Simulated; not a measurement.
All-electron atom: Rn2.2+ in [Xe] 4f14 5d(up 5, down 4.8) 6s2 6p4 (fractional occupations, a model configuration). Calculated with a radial shooting solver on a logarithmic mesh with Libxc functionals: scalar-relativistic Kohn-Sham, PBE, spin-polarised, spherical densities, finite nucleus; open shells are filled with parallel spins first (spin-orbit coupling, left out, can overturn this in heavy ions); Fermi nuclear charge, rms radius 5.6915 fm. Some entries of the table are withheld. Estimate them.

orbital  occ.  eigenvalue (hartree)  <r^2> (bohr^2)
1s up       1             -3622.593       0.0003153
1s down     1             -3622.591       0.0003153
2s up       1             -660.4519        0.004753
2s down     1             -660.4501        0.004753
2p up       3             -560.4192        0.004119
2p down     3             -560.4169        0.004119
3s up       1             -162.6425         0.03048
3s down     1             -162.6409         0.03048
3p up       3             -134.3406         0.03196
3p down     3             -134.3388         0.03196
3d up       5             -107.1587         0.02651
3d down     5             -107.1567         0.02651
4s up       1             -39.43533          0.1435
4s down     1             -39.43239          0.1435
4p up       3             -30.16394          0.1654
4p down     3             -30.16096          0.1654
4d up       5             -19.95810          0.1832
4d down     5             -19.95472          0.1831
4f up       7              -8.83491          0.1962
4f down     7              -8.83110          0.1961
5s up       1              -8.26820          0.6605
5s down     1              -8.25739          0.6603
5p up       3              -5.55826          0.8498
5p down     3              -5.54679          0.8485
5d up       5              -2.55347           1.311
5d down   4.8              -2.53655           1.299
6s up       1                   (1)             (2)
6s down     1                   (3)             (4)
6p up       3                   (5)           5.460
6p down     1                   (6)           5.546

Answer. 
(1) 6s up eigenvalue (hartree): -1.60372
(2) 6s up <r^2> (bohr^2): 3.602
(3) 6s down eigenvalue (hartree): -1.55134
(4) 6s down <r^2> (bohr^2): 3.575
(5) 6p up eigenvalue (hartree): -1.02314
(6) 6p down eigenvalue (hartree): -0.96523

The calculation behind this took 0.39 s of wall time on one thread (processor not recorded).
